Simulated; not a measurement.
The numbers below are computed, except where a source is named.
Ac44+, configuration [Kr] 4d9. Level of theory: scalar-relativistic Kohn-Sham, exchange-only LDA, spin-polarised, spherical densities, point nucleus; open shells are filled with parallel spins first (spin-orbit coupling, left out, can overturn this in heavy ions) (a radial shooting solver on a logarithmic mesh with Libxc functionals).

Normalised radial functions P(r) = r R(r), r in bohr:

```
   r/bohr * 3d down, o 4s up, + 4s down (the largest magnitude, 2.73, reaches the edge; | marks zero, & curves that meet)
 0.001308                             *  &
 0.001663                             *   &
 0.002114                             *   &
 0.002688                             *    &
 0.003417                             *    &
 0.004343                             *     &
 0.005521                             *     &
 0.007019                             *     &
 0.008923                             *    &
  0.01134                             |*  &
  0.01442                             |&
  0.01833                            &| *
   0.0233                        &    |  *
  0.02939                     &       |    *
  0.03736                    &        |       *
   0.0475                     &       |           *
  0.06038                          &  |                *
  0.07676                             |   &                 *
  0.09758                             |          &              *
    0.124                             |            &             *
   0.1577                             |     &                 *
   0.2005                       &     |                 *
   0.2548           &                 |         *
    0.324        &                    |   *
   0.4118              &              |*
   0.5236                      &      *
   0.6656                           & *
   0.8461                             &
    1.076                             &
```

3d down: eigenvalue -5196.5 eV, 0 radial nodes, <r> = 0.143 bohr, 90 % of the charge inside 0.220 bohr. 4s up: eigenvalue -2984.4 eV, 3 radial nodes at r = 0.0164, 0.0675, 0.180 bohr, <r> = 0.317 bohr, 90 % of the charge inside 0.449 bohr. 4s down: eigenvalue -2981.5 eV, 3 radial nodes at r = 0.0164, 0.0675, 0.180 bohr, <r> = 0.317 bohr, 90 % of the charge inside 0.449 bohr.

Time and hardware: the calculation behind this took 0.2 s of wall time on one thread (processor not recorded).
